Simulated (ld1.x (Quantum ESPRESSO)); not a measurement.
**Ce: TM pseudisation with PBE, non-relativistic reference atom.**

```json
{"Element": "Ce (Z = 58)", "Generator": "ld1.x (Quantum ESPRESSO) 7.5", "Type": "norm-conserving Troullier–Martins (Kleinman–Bylander form)", "Functional": "PBE", "Relativity": "non-relativistic", "Frozen core": "[Kr] 4d10", "Valence charge": "12", "Reference configuration": "4f1 5s2 5p6 5d1 6s1.5 6p0 (charge +0.5)", "Partial waves": "5p (bound): rc 2.05 bohr; 5d (bound): rc 2.90 bohr; 4f (bound): rc 0.95 bohr; 5s (bound): rc 2.15 bohr", "Local potential": "the s channel", "Core correction": "Bessel-smoothed model core inside 0.70 bohr"}
```

Occupied shells without a wave of their own: 6s. They enter only through the test configuration that unscreens the potential, and ld1.x also counts them in the model core charge.

All-electron outer shells of the reference configuration (PBE, non-relativistic, ld1.x):

```tsv
shell	level (eV)	outermost node (bohr)	outermost maximum (bohr)
4p	-208.13	0.34	0.63
4d	-116.86	0.31	0.66
5s	-39.92	0.79	1.44
5p	-25.79	0.82	1.57
4f	-11.66	–	0.69
5d	-6.31	0.92	2.10
6s	-5.73	1.90	3.82
6p	-3.38	2.17	4.66
```

Q: Does the generator finish with these settings?

A: No. ld1.x (Quantum ESPRESSO) 7.5 stopped with "run_pseudo: Errors in PS-KS equation": the pseudo-atom solver did not find the valence states with the expected number of nodes, which is the usual sign of a ghost state. Before that it printed "Warning: n=4, l=3 expected 0 nodes, found 1".

Timing: the run behind this lasted 0.36 s of wall time on one thread (processor not recorded).
